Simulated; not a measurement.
The numbers below are computed, except where a source is named.
Q: These are the eigenvalues of the occupied orbitals of an atom or ion with whole-number occupations (hartree). Code: a radial shooting solver on a logarithmic mesh with Libxc functionals. Model: scalar-relativistic Kohn-Sham, PBE, spin-polarised, spherical densities, finite nucleus; Fermi nuclear charge, rms radius of each element as measured or else 0.836 A^(1/3) + 0.57 fm.

orbital  eigenvalue
1s up     -7985.008
1s down   -7985.006
2s up     -1664.025
2s down   -1664.024
2p up     -1206.413
2p down   -1206.412
3s up     -451.4386
3s down   -451.4375
3p up     -330.1554
3p down   -330.1544
3d up     -263.4297
3d down   -263.4287
4s up     -132.4711
4s down   -132.4697
4p up     -93.31801
4p down   -93.31652
4d up     -67.99133
4d down   -67.98972
4f up     -45.38652
4f down   -45.38500
5s up     -36.43190
5s down   -36.42966
5p up     -23.24812
5p down   -23.24577
5d up     -13.85421
5d down   -13.85118
6s up      -7.80426
6s down    -7.79912
5f up      -5.38350
5f down    -5.37974
6p up      -4.01861
6p down    -4.01070
6d up      -1.37065
6d down    -1.34947
7s up      -1.10933
7p up      -0.38327
7p down    -0.34122
7d up      -0.02626

Which element is it, and in what charge state? The configuration may be excited. Open shells, if any, are filled with parallel spins first.

A: Z = 117, tennessine, charge 0: Ts in [Rn] 5f14 6d10 7s1 7p5 7d1. The list shows which subshells hold electrons but not how many an open one holds; the 1s level, -7985 hartree, gives Z - s = 126.4 by -(Z - s)^2/2, which with screening and relativity narrows Z to a few neighbours, and the depths of the outer levels then fix element, charge and occupations together.

Timing: the calculation behind this needed 0.53 s of wall time on one thread (processor not recorded).
